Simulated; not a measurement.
Candidate structures and what became of them. Sn(Et)4, drawn as C[CH2][Sn]([CH2]C)([CH2]C)[CH2]C. Multiplicity 1 throughout.

Each start was first relaxed at a cheaper level, as named. Atoms are numbered as in the pre-relaxed start A:

```xyz
29

C     -2.5230     1.1572     0.9364
C     -1.9182     0.2990    -0.1585
Sn     0.2466    -0.1503     0.1533
C      0.9230    -1.6177    -1.3911
C      1.0539    -1.0343    -2.7845
C      0.5315    -1.0266     2.1877
C     -0.2497    -2.3062     2.4115
C      1.4207     1.7455    -0.0059
C      0.9268     2.6813    -1.0922
H     -2.4559     0.6626     1.9019
H     -2.0141     2.1149     1.0103
H     -3.5748     1.3476     0.7249
H     -2.4508    -0.6484    -0.2244
H     -2.0235     0.7971    -1.1211
H      0.2118    -2.4419    -1.4010
H      1.8814    -2.0192    -1.0667
H      0.1052    -0.6340    -3.1321
H      1.3726    -1.8067    -3.4838
H      1.7910    -0.2360    -2.8047
H      1.5943    -1.2108     2.3318
H      0.2320    -0.2763     2.9171
H      0.0544    -3.0764     1.7079
H     -0.0754    -2.6795     3.4201
H     -1.3169    -2.1388     2.2927
H      1.3808     2.2467     0.9596
H      2.4602     1.4798    -0.1895
H      0.9776     2.2105    -2.0701
H     -0.1024     2.9803    -0.9127
H      1.5412     3.5809    -1.1170
```
Charge 0, spin multiplicity 1.

Method: PBE/def2-SVP with def2 ECPs, restricted.

```tsv
	start	first stationary point	final structure	point group; torsions C1-C2-Sn3-C4, C2-Sn3-C4-C5 (°)	ΔE (kcal/mol)
A	torsions set: C1-C2-Sn3-C4 = 180 deg, C2-Sn3-C4-C5 = 60 deg; pre-relaxed with GFN2-xTB	minimum	same bonds	C1; 180, 46	0.0
B	torsions set: C1-C2-Sn3-C4 = 60 deg, C2-Sn3-C4-C5 = 90 deg; pre-relaxed with GFN2-xTB	very flat minimum	same bonds	C1; 51, 53	0.2
C	reference geometry (rough xTB geometry); pre-relaxed with GFN2-xTB	very flat minimum	same bonds	C1; -43, 179	0.0
```

ΔE is the electronic energy of the final structure above the lowest one found. Bonds are judged by distance (1.2 times the sum of covalent radii, 1.32 for bridging hydrogen, 1.5 where pieces are held stiffly; atoms across a flat four-ring of two O, N, S or halogen bridges, and doubly bridged s-block atoms, are not joined). These are local relaxations, not a global search.
